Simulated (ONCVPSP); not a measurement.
# Cr: excitation energies, all-electron against ONCV

```
Element                 : chromium
Generator               : ONCVPSP 4.0.1
Type                    : optimised norm-conserving Vanderbilt (ONCV)
Functional              : PBEsol
Relativity              : fully relativistic
Frozen core             : [Ne] 3s2
Valence charge          : 12
Reference configuration : 3p6 3d5 4s1
Partial waves           : 4s: rc 2.85 bohr, ncon 5, nbas 8, qcut 1.9 1/bohr, 3 projectors, debl 0.9 Ha; 3p: rc 0.95 bohr, ncon 4, nbas 8, qcut 9 1/bohr, 1 projector; 3d: rc 1.20 bohr, ncon 4, nbas 9, qcut 12.4 1/bohr, 2 projectors, debl 1.8 Ha
Local potential         : polynomial inside 0.80 bohr (lpopt 5, dvloc0 6 Ha)
Core correction         : Teter function, fcfact 3.75, rcfact 1.05
```

Open shells are filled in proportion to 2j + 1.

Energies are relative to the spin-unpolarised reference configuration 3p6 3d5 4s1; without spin polarisation the order of configurations can differ from experiment. Not all tests gave a result: 1 of 4 tests not solved or not reliable.

```csv
valence configuration,charge,ΔE all-electron (eV),error AE − PS (meV)
3p6 3d5 4s0,+1,6.874,-9.5
3p6 3d4 4s0,+2,22.889,+16
3p6 3d5 4s0.5,+0.5,2.708,-1.7
```

Levels in the configuration 3p6 3d5 4s0.5:

| level | all-electron (eV) | pseudo (eV) |
| --- | --- | --- |
| 3p j=3/2 | -48.295 | -48.278 |
| 3p j=1/2 | -49.310 | -49.291 |
| 3d j=5/2 | -6.184 | -6.179 |
| 3d j=3/2 | -6.263 | -6.256 |
| 4s j=1/2 | -6.847 | -6.856 |

Note: ghosts flagged at negative energy: s at -18.3 eV; GHOST(+) flags only above 600 eV. A true bound ghost makes a file unfit for plane-wave use.

Time and hardware: the ONCVPSP run behind this took 5 s of wall time on one thread (processor not recorded).
